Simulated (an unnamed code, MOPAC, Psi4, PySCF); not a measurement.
System: CH$_{4}$BO$_{3}$ (charge 0, doublet). SMILES: [CH2]OB(O)O
Geometry from a B3LYP-D3(BJ)/def2-TZVP (unnamed code) optimisation:
```xyz
9

C      1.7650    -0.5270    -0.6187
O      0.4774    -0.8279    -0.3128
B     -0.4325     0.0936     0.1369
O     -0.0279     1.3930     0.3167
O     -1.6900    -0.3949     0.3692
H      2.3819    -1.3713    -0.8771
H      2.1454     0.4587    -0.4001
H     -0.6951     2.0052     0.6341
H     -2.3350     0.2409     0.6861
```
Charge 0, spin multiplicity 2.

Quantity: enthalpy of formation at 298 K, in kcal/mol. Conventions: non-relativistic; no dispersion term unless named; UHF or UKS for open shells; LANL2DZ all-electron up to Ne; spin-orbit terms left out; frozen cores in correlated levels; six Cartesian d functions in 6-31G* and its kin unless marked 5d; 6-311+G** with 5d. CBS(X,Y): correlation extrapolated as X^-3; Hartree-Fock from the larger set. Ab initio and DFT rows: single points at B3LYP-D3(BJ) geometries (unnamed code), with unscaled harmonic terms from B3LYP/6-31G* (unnamed code) at its own minima, enthalpies of formation by atomisation with measured atoms. Semi-empirical rows: MOPAC heats of formation at their own minima for 298 K.

Coupled cluster (unnamed code) is a level with limits of its own, used here on species with T1 under 0.025 (0.045 for open shells) and stable references: CCSD(T)/CBS(cc-pVTZ,cc-pVQZ).

Value to compare with, CCSD(T)/CBS(cc-pVTZ,cc-pVQZ) (unnamed code): -179.1 kcal/mol.

| level | program | enthalpy of formation at 298 K (kcal/mol) | difference |
|---|---|---|---|
| PM3 | MOPAC | -198.4 | -19.3 |
| PBE/6-311+G** | unnamed code | -195.0 | -15.9 |
| BP86/6-31G* (5d) | PySCF | -200.7 | -21.6 |
| B3LYP/6-31G* | unnamed code | -166.5 | 12.6 |
| B3LYP/6-31+G* | unnamed code | -160.6 | 18.5 |
| M06-2X/6-311+G** | PySCF | -176.6 | 2.5 |
| wB97X-D/6-31G* | Psi4 | -169.9 | 9.2 |
| MP2/LANL2DZ | unnamed code | -16.1 | 163.0 |
| B3PW91/6-31G* (5d) | PySCF | -167.7 | 11.4 |
| B3LYP-D3(BJ)/def2-TZVPD | unnamed code + dftd3 | -178.8 | 0.3 |
| PBE0/def2-TZVPD | unnamed code | -177.3 | 1.8 |
| B2PLYP-D3(BJ)/def2-TZVPD | unnamed code + dftd3 | -172.6 | 6.5 |

Among the 9 habitual levels, MP2/LANL2DZ lies farthest from CCSD(T)/CBS(cc-pVTZ,cc-pVQZ) (unnamed code) (163.0 kcal/mol) and M06-2X/6-311+G** nearest (2.5); 6 of 9 lie above it, and their mean absolute difference is 30.4 kcal/mol, the median 15.9. One case shows no general order.

The levels are drawn from those run, B3LYP/6-31G* more often than the rest, none by its result; left out are runs that failed, that the program found above a lower state of the same kind, or whose <S^2> lies over 0.5 above the pure value.
